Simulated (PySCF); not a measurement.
Si(H)2(OH)2 (H₄O₂Si), SMILES O[SiH2]O. Heavy atoms are numbered as in [SiH2:1]([OH:2])[OH:3]. Hydrogens are named by the atom that carries them.

Coordinates come from a r2SCAN-D4/def2-TZVP optimisation. One conformer was computed; it need not be the lowest.

Method: PBE/def2-TZVPD (PySCF).

Mulliken values depend strongly on the basis, most of all with diffuse functions as here. ESP charges are fitted to the potential on shells at 1.4 to 2.0 van der Waals radii. Atomic charges (e), one atom of each kind:

| atom | Mulliken | ESP fit | IAO | meta-Löwdin |
|---|---|---|---|---|
| Si1 (SiH2) | 0.28 | 0.65 | 1.16 | 1.03 |
| O2 (OH) | -0.39 | -0.65 | -0.79 | -0.73 |
| H on Si1 | -0.04 | -0.10 | -0.16 | -0.13 |
| H on O2 | 0.29 | 0.42 | 0.37 | 0.35 |
